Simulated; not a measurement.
Results of a calculation; reference values are marked as such.
Polarisability of neutral bohrium, [Rn] 5f14 6d5 7s2, at imaginary frequency. Level of theory: non-relativistic Kohn-Sham, LDA (Slater exchange, VWN5 correlation), spin-polarised, spherical densities, point nucleus; open shells are filled with parallel spins first (spin-orbit coupling, left out, can overturn this in heavy ions); relativity is left out, which matters for an element this heavy (a radial shooting solver on a logarithmic mesh with Libxc functionals). Response by self-consistent Sternheimer equations with the Hartree and adiabatic LDA kernel.

| w (hartree) | alpha1(iw) (bohr^3) |
|---|---|
| 0.00266 | 109.1 |
| 0.0143 | 107.9 |
| 0.0360 | 102.1 |
| 0.0697 | 87.87 |
| 0.118 | 67.12 |
| 0.186 | 46.68 |
| 0.280 | 31.05 |
| 0.413 | 20.42 |
| 0.605 | 13.35 |
| 0.892 | 8.538 |
| 1.35 | 5.194 |
| 2.12 | 2.899 |
| 3.59 | 1.420 |
| 6.94 | 0.5537 |
| 17.5 | 0.1278 |

Static values: alpha1 = 109.1 bohr^3 (16.17 angstrom^3; uncoupled 222.6). C6 = 1501, triple-dipole C9 = 111800 atomic units. One-pole (London) frequency 4 C6 / (3 alpha1^2) = 0.168 hartree, against 0.149 for minus the highest occupied eigenvalue. The dipole shielding factor is 1.000, as the force sum rule N/Z = 1.000 demands. Recommended static value: 38 bohr^3 (Schwerdtfeger and Nagle, 2023 table).

Run time: the calculation behind this took 6.9 s on one thread (processor not recorded).
